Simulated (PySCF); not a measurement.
## A series of derivatives of ClC[SiH2]C1=CC1

Parent skeleton `[Cl:1][CH2:2][SiH2:3][C:4]1=[CH:5][CH2:6]1`; one hydrogen on atom 6 is replaced by X. Hydrogens on one atom are averaged.

Relativity neglected, no solvent model, one conformer. σ from GIAO-PBE0/pcSseg-1; geometry: GFN2-xTB; PySCF 2.14.

Scale: 35Cl against HCl; 13C and 29Si and 1H vs TMS (reference shieldings calculated alike).

Parent (X = H): Cl1 29.8, C2 30.5, Si3 -52.6, C4 118.8, C5 143.0, C6 6.9, H(C2) 3.21, H(Si3) 4.78, H(C5) 8.50 ppm. Effects are Δδ = δ(X) − δ(H), positive for deshielding.

Known members:
| X | Cl1 | C2 | Si3 | C4 | C5 | C6 | H(C2) | H(Si3) | H(C5) |
| --- | --- | --- | --- | --- | --- | --- | --- | --- | --- |
| cBu | -16.8 | -1.0 | -2.7 | +7.0 | +4.8 | +18.9 | +0.01 | +0.06 | -0.10 |
| CH2OCH3 | -20.4 | +0.6 | -3.6 | +10.6 | -1.6 | +14.4 | +0.16 | -0.11 | -0.30 |
| nPr | -4.0 | +2.6 | -2.0 | +10.4 | +9.5 | +15.5 | -0.13 | +0.07 | +0.28 |
| COCH3 | -13.4 | -0.1 | -2.9 | -4.6 | -17.3 | +19.6 | -0.09 | -0.12 | -1.36 |

Four more derivatives gave (Δδ, ppm):
| compound | Cl1 | C2 | Si3 | C4 | C5 | C6 | H(C2) | H(Si3) | H(C5) |
| --- | --- | --- | --- | --- | --- | --- | --- | --- | --- |
| 1 | +4.7 | +0.7 | -0.8 | -3.1 | -13.2 | +12.9 | +0.03 | +0.00 | -0.86 |
| 2 | +8.6 | +2.9 | -4.4 | +9.5 | -3.1 | +33.0 | -0.05 | +0.03 | -0.45 |
| 3 | +5.1 | +0.6 | -0.1 | +9.9 | -1.8 | +15.5 | +0.18 | +0.04 | -0.27 |
| 4 | +7.2 | +1.8 | -1.1 | +8.7 | +1.5 | +26.6 | +0.27 | -0.02 | -0.16 |

**Question.** Their substituents are CCl3, CH2F, CHCl2, COOH. Which is which?

**Answer.** 1: X = COOH (O=C(O)[C@H]1C=C1[SiH2]CCl); 2: X = CCl3 (ClC[SiH2]C1=C[C@@H]1C(Cl)(Cl)Cl); 3: X = CH2F (FC[C@H]1C=C1[SiH2]CCl); 4: X = CHCl2 (ClC[SiH2]C1=C[C@@H]1C(Cl)Cl).

Run times: 9 timed runs behind this (PBE0/pcSseg-1 NMR shielding; inputs of 13 to 23 atoms) took 32 s to 2 min of wall time each (median 78 s), on one thread of Arm Neoverse N1. The hosts were shared with other jobs, which can slow a run.
